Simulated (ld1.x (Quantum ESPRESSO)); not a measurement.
PBE TM dataset for platinum, fully relativistic all-electron reference.

Input for ld1.x (Quantum ESPRESSO) 7.5:

```
&input
   title='Pt', zed=78., rel=2, dft='PBE', iswitch=3,
   config='[Xe] 4f14 5d9 6s1 6p0', rel_dist='average',
   nld=7, rlderiv=2.05, eminld=-9.0, emaxld=5.0, deld=0.04
 /
 &inputp
   pseudotype=2, tm=.true., lloc=2,
   nlcc=.true., new_core_ps=.true., rcore=0.35,
   file_pseudopw='Pt.UPF', file_wfcaegen='ae.wfc', file_wfcncgen='nc.wfc', file_beta='beta', file_chi='chi'
 /
4
5S  1  0   2.00   0.00  1.00  1.00  0.0
5P  2  1   6.00   0.00  1.90  1.90  0.0
4F  4  3  14.00   0.00  0.45  0.45  0.0
5D  3  2   9.00   0.00  1.65  1.65  0.0
 &test
   configts(1)='4f14 5s2 5p6 5d9 6s1 6p0'
 /
```

Command:

```bash
ld1.x < Pt.in > Pt.out
```

Resulting log (shortened: banner, matrices, multipoles, cross overlaps and the repeated all-electron block are left out):

```
[... start of the log left out ...]
 state nlj           5           2   1.5000000000000000       not converged
 state nlj           5           2   2.5000000000000000       not converged
 state nlj           5           1  0.50000000000000000       not converged
 state nlj           5           1   1.5000000000000000       not converged
 state nlj           4           3   2.5000000000000000       not converged
 state nlj           4           3   3.5000000000000000       not converged
 state nlj           5           2   1.5000000000000000       not converged
 state nlj           5           2   2.5000000000000000       not converged
 state nlj           6           0  0.50000000000000000       not converged
 state nlj           6           1  0.50000000000000000       not converged
 state nlj           6           1   1.5000000000000000       not converged
 classical turning point too close to mesh           6           1           1
 classical turning point too close to mesh           6           1          -2
     Computing logarithmic derivative in   2.03819

       Warning: n=4, l=3 expected 0 nodes, found 1
       Setting wfc to zero for this iteration
       (This warning will only be printed once per wavefunction)

       Warning: n=1, l=0 expected 0 nodes, found 1
       Setting wfc to zero for this iteration
       (This warning will only be printed once per wavefunction)

       Warning: n=2, l=1 expected 0 nodes, found 1
       Setting wfc to zero for this iteration
       (This warning will only be printed once per wavefunction)

     [... 2 repeated lines left out ...]
       (This warning will only be printed once per wavefunction)

 %%%%%%%%%%%%%%%%%%%%%%%%%%%%%%%%%%%%%%%%%%%%%%%%%%%%%%%%%%%%%%%%%%%%%%%%%%%%%%
     Error in routine run_pseudo (1):
     Errors in PS-KS equation
 %%%%%%%%%%%%%%%%%%%%%%%%%%%%%%%%%%%%%%%%%%%%%%%%%%%%%%%%%%%%%%%%%%%%%%%%%%%%%%

     stopping ...
```

The run stopped because the pseudo-atom solver did not find the valence states with the expected number of nodes, which is the usual sign of a ghost state.

The run took about 3.5 s on one core of a shared server CPU.
